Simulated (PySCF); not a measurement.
Bonds (- single, = double, # triple, : aromatic): O1=P2, P2-O3, P2-C4, C4:C5, C5:C6, C6:C7, C7:O8, P2-C9, C9-F10, C9-F11, C9-F12, O8:C4. O3 carries H13; C5 carries H14; C6 carries H15; C7 carries H16. Stereochemistry as in O=[P@@](O)(c1ccco1)C(F)(F)F.

One averaged value for each set of equivalent atoms, in vacuum, non-relativistic Hamiltonian, one conformer. NMR shieldings at PBE0/pcSseg-1/GIAO; structure optimised with GFN2-xTB; PySCF.

Scale: $^{13}$C, $^{1}$H vs TMS; $^{17}$O against H2O; H3PO4 for $^{31}$P; CFCl3 for $^{19}$F (reference shieldings calculated alike).

```tsv
atoms	nucleus	count	Hirshfeld charge	δ (ppm)
F10/F11/F12	$^{19}$F	3	-0.09	-89.8
O3	$^{17}$O	1	-0.23	?
O1	$^{17}$O	1	-0.38	?
H16	$^{1}$H	1	0.07	7.89
C7	$^{13}$C	1	0.03	155.3
H13	$^{1}$H	1	0.20	3.48
C9	$^{13}$C	1	0.20	130.0
P2	$^{31}$P	1	0.44	-4.5
H14	$^{1}$H	1	0.07	7.71
H15	$^{1}$H	1	0.07	?
C4	$^{13}$C	1	-0.02	147.7
C5	$^{13}$C	1	-0.06	132.2
C6	$^{13}$C	1	-0.08	117.9
O8	$^{17}$O	1	-0.05	?
```

Question: Estimate the values marked ?.

Answer: 
- H15: 6.87 ppm, hydrogen on an aromatic CH; the ring current deshields protons in the ring plane
- O8: 309.8 ppm, aromatic ring oxygen
- O1: 119.7 ppm, P=O oxygen
- O3: 104.6 ppm, oxygen bonded to P, H

Exchangeable OH/NH protons stand at their gas-phase positions; hydrogen bonding in a real sample shifts them, mostly to higher δ. Shifts are as computed. Against solution values, carbons near 30 ppm lie about +3 ppm off and those near 130 ppm about +5 ppm. Of 1211 compounds with measured shifts, 218 miss one by over three times the rms of a fit or turn the order of signals round; such compounds aren't used in these exercises. Unscaled 19F shifts against computed CFCl3 carry errors that often reach 10 to 50 ppm. Unscaled 17O shifts of doubly bonded oxygen tend to come out too high, by tens of ppm or more. Experimental scales use liquid or dissolved standards, which lie at an offset from isolated H2O (liquid H2O: subtract about 36 ppm) and H3PO4.

Time and hardware: the PBE0/pcSseg-1 NMR shielding run behind this (16 atoms in its input) took 2.4 min (wall time) on one thread (processor not recorded).
